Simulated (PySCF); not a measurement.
Mapped SMILES: `[NH2:1][c:2]1[cH:3][cH:4][cH:5][c:6]([B:7]([F:8])[F:9])[cH:10]1`. Each H is labelled by its parent atom.

Geometry: PBE0-D3(BJ)/def2-SVP; GIAO shifts from PySCF 2.14, gas phase, non-relativistic, averaged over equivalent atoms.

At PBE0/pcSseg-1 (200 basis functions, 67 s wall time on 1 thread of an Arm Neoverse N1, shared host):
```tsv
atoms	δ (ppm)
N1	75.8
C2	151.0
C4	134.9
C5	130.7
C6	129.1
C10	124.6
C3	122.6
B7	25.2
F8/F9	-89.6
H(C5)	7.37
H(C4)	7.33
H(C10)	7.13
H(C3)	6.76
H(N1)	3.18
```

Scale: ¹⁵N (265.67 ppm) vs NH3; ¹³C (184.41 ppm) and ¹H (31.27 ppm) vs TMS; ¹¹B (100.73 ppm) vs BF3·OEt2; CFCl3 for ¹⁹F (177.25 ppm) (reference shieldings calculated alike).

Problem. Predict the values at B97-2/pcSseg-1 on the same geometry.

Solution. 
```tsv
atoms	δ at B97-2/pcSseg-1	change
N1	73.7	-2.1
C2	147.8	-3.2
C4	131.8	-3.1
C5	127.8	-2.9
C6	125.8	-3.3
C10	121.9	-2.7
C3	119.8	-2.8
B7	24.3	-0.9
F8/F9	-94.3	-4.7
H(C5)	7.30	-0.07
H(C4)	7.25	-0.08
H(C10)	7.06	-0.07
H(C3)	6.68	-0.08
H(N1)	3.17	-0.01
```

References, each an isolated molecule treated in the same way: NH3 for ¹⁵N (σref 262.91); ¹³C (σref 183.69), ¹H (σref 31.38) against TMS; ¹¹B (σref 101.82) vs BF3·OEt2; ¹⁹F (σref 178.12) vs CFCl3.

The largest change is at F8/F9 (fluorine bonded to B). Cost: 200 basis functions, 54 s wall time on 1 thread of an Arm Neoverse N1, shared host. The order of the carbon signals is the same at both levels.

A carbon bonded to boron is broadened by the quadrupolar boron nucleus and is often missing from a measured spectrum. Unscaled 19F shifts against computed CFCl3 carry errors that often reach 10 to 50 ppm. Experimental scales use liquid or dissolved standards, which lie at an offset from isolated NH3 (liquid NH3: subtract about 20 ppm).
